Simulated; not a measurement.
All-electron atom: the silver ion Ag+ in [Kr] 4d8 5p2 (not the ground configuration).

Calculated with a radial shooting solver on a logarithmic mesh with Libxc functionals: Dirac Kohn-Sham, SOGGA, spin-unpolarised, spherical densities, point nucleus; open shells fill j = l - 1/2 first.

Energy parts (eV):
total: -144579.088
kinetic: 151310.759
electron-nucleus: -349837.403
Hartree: 57912.360
exchange-correlation: -3964.804

Orbitals (lengths in bohr, moments of r in powers of bohr; r(max) is where P^2 peaks):
orbital	occ.	eigenvalue (eV)	<r^4>	<r^2>	r(max)	small-component weight
1s1/2	2	-25321.73	4.457e-06	0.001309	0.02016	2.96e-02
2s1/2	2	-3745.330	0.0007912	0.02142	0.1141	6.20e-03
2p1/2	2	-3482.465	0.0005152	0.01600	0.08820	6.22e-03
2p3/2	4	-3307.297	0.0005939	0.01733	0.09246	5.97e-03
3s1/2	2	-703.3704	0.03710	0.1555	0.3329	1.74e-03
3p1/2	2	-598.8127	0.03673	0.1509	0.3193	1.69e-03
3p3/2	4	-567.8888	0.04115	0.1599	0.3292	1.62e-03
3d3/2	4	-382.6566	0.03727	0.1409	0.2721	1.51e-03
3d5/2	6	-376.4262	0.03864	0.1437	0.2749	1.49e-03
4s1/2	2	-114.9589	1.296	0.9300	0.8211	4.48e-04
4p1/2	2	-81.7863	1.796	1.072	0.8570	3.92e-04
4p3/2	4	-76.5606	2.030	1.139	0.8816	3.73e-04
4d3/2	4	-25.8348	6.887	1.912	1.008	2.39e-04
4d5/2	4	-25.1808	7.252	1.959	1.018	2.34e-04
5s1/2	0	-15.7172	83.21	7.350	2.198	6.38e-05
5p1/2	2	-9.7093	195.7	11.09	2.647	4.16e-05
5p3/2	0	-9.2949	219.9	11.78	2.737	3.92e-05

The highest occupied level is 5p1/2 at -9.709 eV. The configuration is held as typed, so some empty levels lie below it. The density falls to 0.001 e/bohr^3 at r = 4.52 bohr. Summed over all electrons, <r^2> = 49.05 bohr^2, which gives a Langevin (diamagnetic) susceptibility term of -38.8 x 10^-6 cm^3/mol.

Run time: the run behind this needed 0.19 s of wall time on one thread (processor not recorded).
